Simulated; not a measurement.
Mt, configuration [Rn] 5f14 6d7 7s2 (a chosen configuration; the ground configuration is not known). All-electron calculation, scalar-relativistic Kohn-Sham, r2SCAN, spin-polarised, spherical densities, finite nucleus; open shells are filled with parallel spins first (spin-orbit coupling, left out, can overturn this in heavy ions); meta-GGA in the generalised Kohn-Sham scheme; Fermi nuclear charge, rms radius 6.02 fm (estimated from 0.836 A^(1/3) + 0.57 fm). Program: a radial shooting solver on a logarithmic mesh with Libxc functionals.

Normalised radial functions P(r) = r R(r), r in bohr:

r	6d up
0.000542	0.0000
0.000862	0.0000
0.001382	0.0001
0.002216	0.0002
0.003552	0.0006
0.005695	0.0019
0.009057	0.0060
0.01452	0.0183
0.02328	0.0502
0.03732	0.1141
0.05983	0.1835
0.09592	0.1271
0.1526	-0.1394
0.2446	-0.2164
0.3921	0.2449
0.6286	0.2546
1.008	-0.4855
1.603	-0.7986
2.57	-0.5094
4.12	-0.1688
6.605	-0.0254

6d up: eigenvalue -6.989 eV, 3 radial nodes at r = 0.123, 0.315, 0.752 bohr, <r> = 1.95 bohr, 90 % of the charge inside 3.00 bohr.

Time and hardware: the run behind this took 0.45 s of wall time on one thread (processor not recorded).
